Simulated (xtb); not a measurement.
xtb input (GFN1-xTB):

```bash
xtb mol.xyz --gfn 1 --sp --chrg 0 --uhf 0
```
mol.xyz:
```
8

F     -1.74974548    -1.38873259    -0.39268569
Si    -1.17669832     0.06204518     0.02162397
Si     1.17669832    -0.06204518    -0.02162397
F      1.74974548     1.38873259     0.39268569
H     -1.68644877     0.38737274     1.37310899
H     -1.69399757     1.05344095    -0.94880440
H      1.69399757    -1.05344095     0.94880440
H      1.68644877    -0.38737274    -1.37310899
```

End of the output:

```
         :::::::::::::::::::::::::::::::::::::::::::::::::::::
         ::                     SUMMARY                     ::
         :::::::::::::::::::::::::::::::::::::::::::::::::::::
         :: total energy             -16.315143573559 Eh    ::
         :: gradient norm              0.027481686103 Eh/a0 ::
         :: HOMO-LUMO gap              4.417839343982 eV    ::
         ::.................................................::
         :: SCC energy               -16.373267257681 Eh    ::
         :: -> electrostatic           0.023597851338 Eh    ::
         :: repulsion energy           0.060286994235 Eh    ::
         :: dispersion energy         -0.002163310112 Eh    ::
         :: halogen bond corr.         0.000000000000 Eh    ::
         :: add. restraining           0.000000000000 Eh    ::
         :: total charge               0.000000000000 e     ::
         :::::::::::::::::::::::::::::::::::::::::::::::::::::

           -------------------------------------------------
          |                Property Printout                |
           -------------------------------------------------

    * Orbital Energies and Occupations

         #    Occupation            Energy/Eh            Energy/eV
      -------------------------------------------------------------
         1        2.0000           -0.8497229             -23.1221
         2        2.0000           -0.8493040             -23.1107
         3        2.0000           -0.6348524             -17.2752
         4        2.0000           -0.5988057             -16.2943
         5        2.0000           -0.5603839             -15.2488
         6        2.0000           -0.5600481             -15.2397
         7        2.0000           -0.5597613             -15.2319
         8        2.0000           -0.5584407             -15.1959
         9        2.0000           -0.5425233             -14.7628
        10        2.0000           -0.5341504             -14.5350
        11        2.0000           -0.4713044             -12.8248
        12        2.0000           -0.4674761             -12.7207
        13        2.0000           -0.4121763             -11.2159 (HOMO)
        14                         -0.2498237              -6.7980 (LUMO)
        15                         -0.2364339              -6.4337
        16                         -0.1793598              -4.8806
        17                         -0.1667294              -4.5369
Note: The following floating-point exceptions are signalling: IEEE_DENORMAL
normal termination of xtb
        18                         -0.1183301              -3.2199
        19                         -0.0887092              -2.4139
        20                         -0.0657278              -1.7885
        21                         -0.0613082              -1.6683
        22                         -0.0515392              -1.4025
        23                         -0.0452289              -1.2307
        24                         -0.0201079              -0.5472
       ...                                ...                  ...
        34                          1.4718968              40.0524
      -------------------------------------------------------------
                  HL-Gap            0.1623526 Eh            4.4178 eV
             Fermi-level           -0.3310000 Eh           -9.0070 eV

  Mulliken/CM5 charges         n(s)   n(p)   n(d)
     1F    -0.23308 -0.21354   1.769  5.464  0.000
     2Si    0.35554  0.17017   1.254  1.696  0.695
     3Si    0.35554  0.17017   1.254  1.696  0.695
     4F    -0.23308 -0.21354   1.769  5.464  0.000
     5H    -0.06123  0.02169   1.061  0.000  0.000
     6H    -0.06123  0.02169   1.061  0.000  0.000
     7H    -0.06123  0.02169   1.061  0.000  0.000
     8H    -0.06123  0.02169   1.061  0.000  0.000

Wiberg/Mayer (AO) data.
largest (>0.10) Wiberg bond orders for each atom

 ---------------------------------------------------------------------------
     #   Z sym  total        # sym  WBO       # sym  WBO       # sym  WBO
 ---------------------------------------------------------------------------
     1   9 F    1.328 --     2 Si   1.291
     2  14 Si   4.197 --     1 F    1.291     3 Si   0.969     5 H    0.912
                             6 H    0.912
     3  14 Si   4.197 --     4 F    1.291     2 Si   0.969     8 H    0.912
                             7 H    0.912
     4   9 F    1.328 --     3 Si   1.291
     5   1 H    0.991 --     2 Si   0.912
     6   1 H    0.991 --     2 Si   0.912
     7   1 H    0.991 --     3 Si   0.912
     8   1 H    0.991 --     3 Si   0.912
 ---------------------------------------------------------------------------

Topologies differ in total number of bonds
Writing topology from bond orders to xtbtopo.mol

 dipole moment from electron density (au)
     X       Y       Z
  -0.0000  -0.0000   0.0000  total (Debye):    0.000

           -------------------------------------------------
          | TOTAL ENERGY              -16.315143573559 Eh   |
          | GRADIENT NORM               0.027481686103 Eh/α |
          | HOMO-LUMO GAP               4.417839343982 eV   |
           -------------------------------------------------

------------------------------------------------------------------------
------------------------------------------------------------------------
 total:
 SCF:
```
